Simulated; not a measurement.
A set of 12 reactions (ligand exchange), with CCSD(T)/CBS values in kJ/mol:

| reaction | ΔE |
| --- | --- |
| `[SiH3][Sn]([SiH3])([Cl])[Cl]` + `[SiH3]C1=CN1` → `[SiH3]C1=CN1[SiH3]` + `[SiH3][SnH]([Cl])[Cl]` | 13.6 |
| `CN1BC1[SiH3]` + `C[NH][AlH][OH]` → `C[NH][AlH][O][SiH3]` + `CN1BC1` | -116.0 |
| `O/C([SiH3])=C\I` + `CC[SeH]` → `CC[Se][SiH3]` + `O/C=C\I` | -59.8 |
| `O/C([SiH3])=C\I` + `S[SiH](Cl)Cl` → `[SiH3]S[SiH](Cl)Cl` + `O/C=C\I` | -63.1 |
| `CB[BH][GaH2]` + CH₃SH → `C[S][GaH2]` + `BBC` | -88.4 |
| `[CH3][AlH][GeH2][NH2]` + `C=N` → `C=[N][GeH2][NH2]` + `[CH3][AlH2]` | 7.5 |
| `NB(S)[SiH2]Br` + H₂Se → `[SeH][SiH2]Br` + `NBS` | -67.9 |
| `C[Si](O)(F)S` + `BO` → `BO[Si](C)(F)S` + H₂O | 4.6 |
| `[F][Ga]([Br])[SnH3]` + `OCS` → `SC[O][SnH3]` + `[F][GaH][Br]` | 30.8 |
| `CB(F)[CH2][AlH2]` + `BNC` → `BN(C)B(C)F` + `[CH3][AlH2]` | -56.6 |
| `COC(=O)[SiH3]` + `[SH][SnH3]` → `[SiH3][S][SnH3]` + `COC=O` | -80.5 |
| `C[CH](O)[GeH3]` + `CO[SiH](O)F` → `CO[SiH](F)[O][GeH3]` + `CCO` | -65.5 |

Computed with an electronic-structure code on PBE0-D4/def2-TZVP structures; ΔE is electronic, products minus reactants. CCSD(T)/CBS adds triple-zeta CCSD(T) − MP2 to the extrapolated MP2 energy (def2 sets, frozen cores). This one scheme is used for every species. Double bonds are as drawn, so ΔE can hold a change between cis and trans. DFT in def2-TZVPP. B3LYP here is the variant with VWN-RPA as its local correlation; programs differ in this. def2 core potentials past Kr. For Br, Ga, Ge, I, Se, Sn outer-core shells are correlated without core-valence functions, which leaves a few kJ/mol of doubt a bond. Scalar relativity is left out up to krypton. One conformer a species, not always the lowest.

Question: Give the mean, mean absolute and largest difference (level minus CCSD(T)/CBS, kJ/mol) for: r2SCAN-D4, ωB97X-V, B2PLYP, PBE, PBE0, B3LYP, MP2/def2-TZVPP, CCSD/def2-TZVPP, CCSD(T)/def2-TZVPP, HF/def2-QZVPP, MP2/def2-QZVPP, SCS-MP2/def2-QZVPP, HF/CBS(def2), CCSD/CBS(def2). (Best estimate.)

Answer: the program gave:
```tsv
level	mean	mean absolute	largest
r2SCAN-D4	1.5	2.5	6.5
ωB97X-V	0.0	2.8	-6.1
B2PLYP	-0.3	3.8	-8.0
PBE	8.8	8.8	13.8
PBE0	5.1	5.7	12.5
B3LYP	2.5	5.1	9.7
MP2/def2-TZVPP	-2.8	3.4	-10.5
CCSD/def2-TZVPP	0.1	3.0	-6.9
CCSD(T)/def2-TZVPP	0.7	2.5	4.6
HF/def2-QZVPP	-10.5	10.8	-32.0
MP2/def2-QZVPP	-3.5	3.6	-9.6
SCS-MP2/def2-QZVPP	-4.4	4.7	-10.7
HF/CBS(def2)	-10.6	10.9	-32.3
CCSD/CBS(def2)	-0.7	1.3	-4.4
```

The largest T1 diagnostic in the set is 0.016, for `COC(=O)[SiH3]` (customary mark 0.02).

CCSD(T)/CBS is a level of theory with its own doubt, and the functionals carry their triple-zeta basis error, so these figures describe this set and don't rank the functionals.

Wall times of runs on species here (3 to 14 atoms): PBE0-D4/def2-TZVPP single point (45 runs), 0.2 to 9 s each on 2 to 4 threads, plus one NVIDIA H100 GPU for 2 of the runs; wB97X-V/def2-TZVPP single point (45 runs), 0.5 to 19 s each on 2 to 4 threads, plus one NVIDIA H100 GPU for 2 of the runs; PBE0-D4/def2-TZVP relaxation (45 runs), 0.8 s to 2.4 min each on 2 to 4 threads, plus one NVIDIA H100 GPU for 2 of the runs; PBE0-D4/def2-TZVP vibrational analysis (38 runs), 0.8 s to 5.4 min each on 2 to 4 threads, plus one NVIDIA H100 GPU for one of the runs. They ran on various AMD EPYC, Arm Neoverse and Intel Xeon processors (where recorded). Some hosts and some GPUs were shared, and the program was a development build.
